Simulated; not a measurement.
HClGeS, SMILES `[SH][Ge][Cl]` (charge 0, multiplicity 3).

Cartesian coordinates (Å):
```xyz
4

S     -1.3681    -0.3719     0.3627
Ge     0.5211     0.8474     0.3973
Cl     2.4609    -0.1648     0.2031
H     -1.6139    -0.3107    -0.9631
```
Charge 0, spin multiplicity 3.

**Question.** Give the CASSCF energy, the corrected energy and the weight of the reference for frozen-core fic-MRCISD+Q@CASSCF(2e,2o)/cc-pVTZ // B3LYP-D3(BJ)/def2-TZVP run with an electronic-structure code.

**Answer.** 
- CASSCF energy = -2933.0669 Ha
- corrected energy = -2933.6147 Ha
- weight of the reference = 0.858
